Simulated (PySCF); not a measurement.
# Computed properties of (E)-1-chloro-1-fluoroprop-1-ene (C₃H₄ClF), SMILES C/C=C(\F)Cl

(E)-1-chloro-1-fluoroprop-1-ene (C3H4ClF), SMILES C/C=C(\F)Cl. The structure is a stationary point at B3LYP-D3(BJ)/def2-SVP. One conformer was computed; it need not be the lowest. All values are computed for the isolated molecule unless a solvent is named; none is compared with measurement here.

**Structure.** The optimised structure has Cs symmetry. All 21 harmonic modes at B3LYP-D3(BJ)/def2-SVP (PySCF) are real, so it is a minimum. With heavy atoms numbered as in [CH3:1]/[CH:2]=[C:3](\[F:4])[Cl:5], the shortest bond between them is C3–F4 at 1.333 Å and the longest C3–Cl5 at 1.732 Å.

**Vibrations.** The strongest infrared lines (harmonic, unscaled, degenerate partners summed) lie at 1760 cm⁻¹ (99 km/mol, C 95 %), 1062 cm⁻¹ (88 km/mol, C 57 %, H 22 %, F 19 %), 998 cm⁻¹ (62 km/mol, C 49 %, H 46 %). The softest mode is at 141 cm⁻¹ and the zero-point energy is 39.6 kcal/mol.

**Electronic structure.** PBE0/def2-TZVP (PySCF) places the frontier levels at -7.18 and 0.18 eV, a gap of 7.36 eV, and gives a dipole moment of 1.74 D and a mean polarisability of 50.3 bohr³. PBE/def2-TZVP (PySCF) at the same geometry gives -5.97 and -0.82 eV, so its gap is 2.21 eV narrower. An orbital gap is neither the optical nor the fundamental gap.

**Excitations.** TDA-ωB97X/def2-SVPD (PySCF) has S1 at 6.73 eV (184 nm, f = 0.000, dark); the most intense of the 10 singlets computed lies at 7.52 eV (f = 0.59). T1 (TDA) is at 4.28 eV, 2.45 eV under S1. TDA-PBE/def2-SVPD (PySCF) puts S1 at 5.80 eV. No vertical singlet excitation falls in the visible range (under 3.1 eV).

**NMR.** GIAO shifts at PBE0/pcSseg-1 (PySCF) (non-relativistic, atoms alike by connectivity averaged): ¹³C from 15.2 to 161.3 ppm against TMS; ¹H from 2.1 to 5.1 ppm against TMS; ¹⁹F at -84.2 ppm against CFCl3. Without spin–orbit terms, shifts of atoms bonded to Cl or Br come out too high.
